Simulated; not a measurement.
Reaction (cleavage of the Si–Si bond): `[AlH2][SiH2][SiH3]` + `NCN` → `NCN[SiH3]` + `[AlH2][SiH3]`

Computed with an electronic-structure code on PBE0-D4/def2-TZVP structures; ΔE is electronic, products minus reactants. CCSD(T)/CBS adds triple-zeta CCSD(T) − MP2 to the extrapolated MP2 energy (def2 sets, frozen cores). This one scheme is used for every species. Each species was taken in one conformer, which may not be the lowest.

```
             species  CCSD(T)/CBS(def2) energy (Eh)
`[AlH2][SiH2][SiH3]`                     -824.34741
               `NCN`                     -151.05695
         `NCN[SiH3]`                     -441.35396
      `[AlH2][SiH3]`                     -534.06280
```

(1) Work out ΔE.

Largest T1 diagnostic among the species: 0.013.

Answers

(1) ΔE = (-441.35396) + (-534.06280) − (-824.34741) − (-151.05695) = -0.01240 Eh = -0.34 eV.

In def2-TZVPP, CCSD(T) changes the Hartree–Fock value by +0.18 eV (the triples alone add +0.03 eV) and MP2 changes it by +0.11 eV. From PBE to PBE0 (25 % exact exchange), in def2-TZVPP and without D4, ΔE moves by −0.06 eV.

Wall times of runs on species here (7 to 12 atoms): PBE0-D4/def2-TZVPP single point (4 runs), 1.7 to 2.6 s each on 2 to 4 threads; PBE0-D4/def2-TZVP vibrational analysis (3 runs), 44 to 96 s each on 2 threads. They ran on various Arm Neoverse and Intel Xeon processors (where recorded). Some hosts were shared with other jobs. The program was a development build.
